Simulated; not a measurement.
Correlation energies of CH₃F₂ISn (`[CH3][Sn]([F])([F])[I]`) by basis set

Z-matrix (Å, degrees):
```
C
Sn 1 2.112
H 1 1.089 2 108.9
H 1 1.089 2 108.9 3 -120.4
H 1 1.089 2 107.7 3 119.8
F 2 1.908 1 109.6 3 -175.4
F 2 1.908 1 109.6 3 -63.6
I 2 2.641 1 119.4 3 60.5
```

Charge 0, multiplicity 1. Correlated methods include outer-core shells of I, Sn, which these sets cover unevenly. Sn, I: def2 effective core potential. The structure was optimised at the PBE0-D4/def2-TZVP level. Frozen core, restricted reference, the Gaussian-basis code of the program.

```json
{"basis": "def2-SVP", "HF (Eh)": "-748.40428", "MP2 corr.": "-0.74343"}
{"basis": "def2-TZVPP", "HF (Eh)": "-748.73491", "MP2 corr.": "-1.49162"}
{"basis": "def2-QZVPP", "HF (Eh)": "-748.75157", "MP2 corr.": "-1.93857"}
```

Question: Estimate the CCSD correlation energy and the (T) correction in each basis where they were run (hartree).

Answer: 
```csv
basis,CCSD corr.,(T)
def2-SVP,-0.77108,-0.01675
def2-TZVPP,-1.46438,-0.04223
```

Wall times of runs on this molecule (8 atoms): PBE0-D4/def2-SVP single point, 1.3 s; PBE0-D4/def2-QZVPP single point, 7 s; MP2/def2-QZVPP single point, 16 s; PBE0-D4/def2-TZVP vibrational analysis, 2.1 min. They ran on 4 threads of Arm Neoverse V2. The hosts were shared, so the times are rough. The program was a development build.
